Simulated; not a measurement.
The numbers below are computed, except where a source is named.
Species: Ra2+. Configuration: [Rn] (the NIST ground configuration).

Code: a radial shooting solver on a logarithmic mesh with Libxc functionals. Model: scalar-relativistic Kohn-Sham, SCAN, spin-polarised, spherical densities, finite nucleus; meta-GGA in the generalised Kohn-Sham scheme; Fermi nuclear charge, rms radius 5.7211 fm.

Energy parts (hartree):
total: -24966.2209
kinetic: 28834.2213
electron-nucleus: -62725.4822
Hartree: 9362.5570
exchange-correlation: -437.5169

Orbitals (lengths in bohr, moments of r in powers of bohr):
orbital  occ.  eigenvalue (hartree)      <r^2>      <r>
1s          2             -3831.106  0.0002963  0.01456
2s          2             -705.7233   0.004449  0.06118
2p          6             -594.8077   0.003896  0.05639
3s          2             -175.9602    0.02849   0.1577
3p          6             -144.6522    0.03011   0.1610
3d         10             -115.4831    0.02505   0.1464
4s          2             -43.79938     0.1332   0.3437
4p          6             -33.51260     0.1540   0.3683
4d         10             -22.46120     0.1699   0.3841
4f         14             -10.56267     0.1773   0.3878
5s          2              -9.49262     0.6004   0.7330
5p          6              -6.42889     0.7651   0.8255
5d         10              -3.03769      1.130   0.9954
6s          2              -1.76338      3.164    1.682
6p          6              -1.07105      4.729    2.053

The highest occupied level is 6p at -29.145 eV. The electron density at the nucleus is 4.846e+06 e/bohr^3 (large components only).

Run time: the run behind this took 0.29 s of wall time on one thread (processor not recorded).
